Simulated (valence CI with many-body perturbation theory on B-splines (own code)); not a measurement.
# E1 transitions of Ds⁹⁷⁺

Computed by configuration interaction combined with many-body perturbation theory (CI+MBPT): three valence electrons over a frozen Dirac-Fock core [Ne], a basis of 11 s, 11 p, 9 d, 7 f, 5 g, 2 h, 1 i functions for each j, with the one-electron correlation potential Σ1 (screened to all orders), the two-electron term Σ2, the three-electron term Σ3, Breit, model QED; selected single and double excitations, second order for the rest (own B-spline code, finite nucleus).

The last digits are not significant, and no measured levels were compared; by estimate large intervals hold to a few tenths of a per cent, small ones and those within an open d or f shell to about a per cent.

Lines 101 to 150 of 243 in falling wavelength, among levels below 7271.2 eV, chosen from the strongest by gf and those to the six lowest levels. Wavelengths and rates use the calculated energies. Electric multipoles are in the length gauge, E1 and E2 with the static RPA response of the core. Weak lines are less certain than strong ones. Lines between different terms over intervals too small for the method are left out, as are lines whose strength nearly cancels. The highest levels of a list are the least certain.

Levels are named by their leading jj configuration (3d3/2^4 stands for four electrons in 3d with j = 3/2), which in mixed levels can hold well under half, so a name can repeat and another be missing. Letters in brackets count levels of one name in rising energy.

| λ vac (Å) | Upper | Lower | A (s⁻¹) | S (a.u.) |
| --- | --- | --- | --- | --- |
| 4.100 | (3s 3p3/2 3d3/2) J=5/2 [a] | (3s 3p1/2 3p3/2) J=3/2 [b] | 2.24e+13 | 4.56e-03 |
| 4.096 | (3p1/2 3p3/2 3d5/2) J=5/2 [a] | (3s 3p1/2 3d5/2) J=5/2 [b] | 2.56e+13 | 5.20e-03 |
| 4.094 | (3s 3p3/2 3d5/2) J=3/2 [a] | (3s^2 3d5/2) J=5/2 | 1.29e+13 | 1.75e-03 |
| 4.093 | (3p1/2 3p3/2 3d5/2) J=9/2 | (3s 3p1/2 3d5/2) J=7/2 | 3.00e+13 | 1.02e-02 |
| 4.092 | (3p1/2 3d3/2^2) J=5/2 | (3p1/2^2 3d3/2) J=3/2 | 2.80e+13 | 5.67e-03 |
| 4.090 | (3p1/2 3p3/2 3d3/2) J=5/2 [a] | (3s 3p1/2 3d3/2) J=5/2 | 1.45e+13 | 2.93e-03 |
| 4.083 | (3s 3p3/2 3d3/2) J=3/2 [a] | (3s 3p1/2 3p3/2) J=1/2 | 7.20e+12 | 9.67e-04 |
| 4.074 | (3p1/2 3p3/2^2) J=3/2 | (3s 3p1/2 3p3/2) J=3/2 [b] | 1.08e+13 | 1.44e-03 |
| 4.073 | (3s 3p3/2 3d3/2) J=3/2 [b] | (3s^2 3d3/2) J=3/2 | 4.26e+13 | 5.69e-03 |
| 4.072 | (3p1/2 3p3/2 3d5/2) J=5/2 [a] | (3s 3p1/2 3d5/2) J=7/2 | 7.03e+12 | 1.41e-03 |
| 4.069 | (3s 3p3/2 3d3/2) J=5/2 [a] | (3s 3p1/2 3p3/2) J=5/2 | 3.25e+12 | 6.49e-04 |
| 4.069 | (3p1/2 3p3/2 3d5/2) J=5/2 [b] | (3s 3p1/2 3d5/2) J=3/2 | 2.28e+13 | 4.55e-03 |
| 4.068 | (3p1/2 3p3/2 3d3/2) J=3/2 [a] | (3s 3p1/2 3d3/2) J=5/2 | 2.84e+13 | 3.78e-03 |
| 4.064 | (3p1/2 3p3/2 3d5/2) J=5/2 [b] | (3s 3p1/2 3d5/2) J=5/2 [b] | 1.31e+13 | 2.60e-03 |
| 4.064 | (3p1/2 3p3/2 3d5/2) J=7/2 [a] | (3s 3p1/2 3d5/2) J=5/2 [a] | 6.57e+13 | 1.74e-02 |
| 4.063 | (3s 3p1/2 3p3/2) J=3/2 [b] | (3s^2 3p1/2) J=1/2 | 1.74e+13 | 2.30e-03 |
| 4.060 | (3s 3p3/2 3d5/2) J=7/2 [b] | (3s^2 3d5/2) J=5/2 | 1.47e+14 | 3.89e-02 |
| 4.059 | (3p1/2 3p3/2 3d3/2) J=1/2 [b] | (3s 3p1/2 3d3/2) J=1/2 | 1.98e+13 | 1.30e-03 |
| 4.054 | (3p1/2^2 3p3/2) J=3/2 | (3s 3p1/2^2) J=1/2 | 9.23e+12 | 1.21e-03 |
| 4.052 | (3p1/2 3p3/2 3d5/2) J=1/2 | (3s 3p1/2 3d5/2) J=3/2 | 1.57e+13 | 1.03e-03 |
| 4.052 | (3s 3p3/2 3d3/2) J=1/2 [a] | (3s 3p1/2 3p3/2) J=3/2 [b] | 1.02e+12 | 6.70e-05 |
| 4.050 | (3s 3p3/2 3d3/2) J=5/2 [c] | (3s^2 3d3/2) J=3/2 | 2.67e+14 | 5.25e-02 |
| 4.049 | (3p1/2 3p3/2 3d3/2) J=7/2 | (3s 3p1/2 3d3/2) J=5/2 | 1.10e+14 | 2.87e-02 |
| 4.046 | (3s 3p3/2 3d3/2) J=3/2 [a] | (3s 3p1/2 3p3/2) J=3/2 [b] | 1.26e+13 | 1.65e-03 |
| 4.044 | (3p1/2 3p3/2^2) J=3/2 | (3s 3p1/2 3p3/2) J=5/2 | 2.79e+13 | 3.64e-03 |
| 4.044 | (3p1/2 3p3/2 3d3/2) J=5/2 [a] | (3s 3p1/2 3d3/2) J=3/2 [a] | 3.90e+13 | 7.64e-03 |
| 4.040 | (3p1/2 3p3/2 3d5/2) J=5/2 [b] | (3s 3p1/2 3d5/2) J=7/2 | 2.33e+13 | 4.54e-03 |
| 4.039 | (3p1/2 3p3/2 3d5/2) J=3/2 [a] | (3s 3p1/2 3d5/2) J=5/2 [a] | 1.78e+13 | 2.32e-03 |
| 4.033 | (3p1/2 3p3/2 3d5/2) J=3/2 [b] | (3s 3p1/2 3d5/2) J=5/2 [b] | 5.01e+13 | 6.49e-03 |
| 4.032 | (3p1/2 3p3/2^2) J=1/2 | (3s 3p1/2 3p3/2) J=3/2 [b] | 1.20e+14 | 7.74e-03 |
| 4.029 | (3s 3p3/2 3d3/2) J=1/2 [b] | (3s^2 3d3/2) J=3/2 | 1.97e+14 | 1.27e-02 |
| 4.027 | (3s 3p3/2 3d3/2) J=5/2 [a] | (3s 3p1/2 3p3/2) J=3/2 [a] | 1.71e+13 | 3.32e-03 |
| 4.026 | (3s 3p1/2 3p3/2) J=1/2 | (3s^2 3p1/2) J=1/2 | 1.59e+14 | 1.02e-02 |
| 4.026 | (3s 3p3/2^2) J=1/2 | (3s^2 3p3/2) J=3/2 | 1.17e+14 | 7.52e-03 |
| 4.025 | (3s 3d3/2^2) J=5/2 | (3s 3p1/2 3d3/2) J=3/2 [b] | 2.26e+14 | 4.36e-02 |
| 4.024 | (3s 3p3/2 3d3/2) J=5/2 [b] | (3s 3p1/2 3p3/2) J=3/2 [b] | 3.84e+13 | 7.42e-03 |
| 4.023 | (3s 3d3/2 3d5/2) J=5/2 [a] | (3s 3p1/2 3d5/2) J=7/2 | 9.59e+12 | 1.85e-03 |
| 4.022 | (3p1/2 3p3/2 3d3/2) J=3/2 [a] | (3s 3p1/2 3d3/2) J=3/2 [a] | 5.71e+13 | 7.33e-03 |
| 4.021 | (3p1/2 3p3/2 3d3/2) J=3/2 [b] | (3s 3p1/2 3d3/2) J=1/2 | 1.28e+14 | 1.64e-02 |
| 4.021 | (3p1/2 3p3/2 3d5/2) J=7/2 [b] | (3s 3p1/2 3d5/2) J=5/2 [a] | 4.54e+13 | 1.16e-02 |
| 4.020 | (3s 3p3/2 3d5/2) J=3/2 [b] | (3s^2 3d5/2) J=5/2 | 1.46e+14 | 1.88e-02 |
| 4.017 | (3s 3p3/2 3d5/2) J=5/2 [b] | (3s^2 3d5/2) J=5/2 | 1.37e+14 | 2.62e-02 |
| 4.016 | (3s 3p3/2 3d3/2) J=3/2 [a] | (3s 3p1/2 3p3/2) J=5/2 | 1.81e+12 | 2.32e-04 |
| 4.015 | (3s 3d3/2^2) J=3/2 | (3p1/2^2 3p3/2) J=3/2 | 4.92e+13 | 6.29e-03 |
| 4.014 | (3p1/2 3p3/2 3d3/2) J=1/2 [a] | (3s 3p1/2 3d3/2) J=3/2 [a] | 1.09e+14 | 6.94e-03 |
| 4.011 | (3s 3p3/2^2) J=3/2 | (3s^2 3p3/2) J=3/2 | 2.37e+14 | 3.01e-02 |
| 4.007 | (3p1/2 3p3/2 3d3/2) J=5/2 [b] | (3p1/2^2 3p3/2) J=3/2 | 4.01e+13 | 7.65e-03 |
| 4.007 | (3s 3p3/2 3d3/2) J=7/2 | (3s 3p1/2 3p3/2) J=5/2 | 8.88e+13 | 2.26e-02 |
| 4.006 | (3s 3d3/2 3d5/2) J=7/2 [a] | (3s 3p1/2 3d5/2) J=7/2 | 8.01e+13 | 2.03e-02 |
| 4.004 | (3p1/2 3p3/2 3d5/2) J=5/2 [b] | (3s 3p1/2 3d5/2) J=5/2 [a] | 2.54e+13 | 4.82e-03 |

Run time: the calculation behind this took 83 s on one thread of Arm Neoverse V2. The host was shared, so the time is rough.
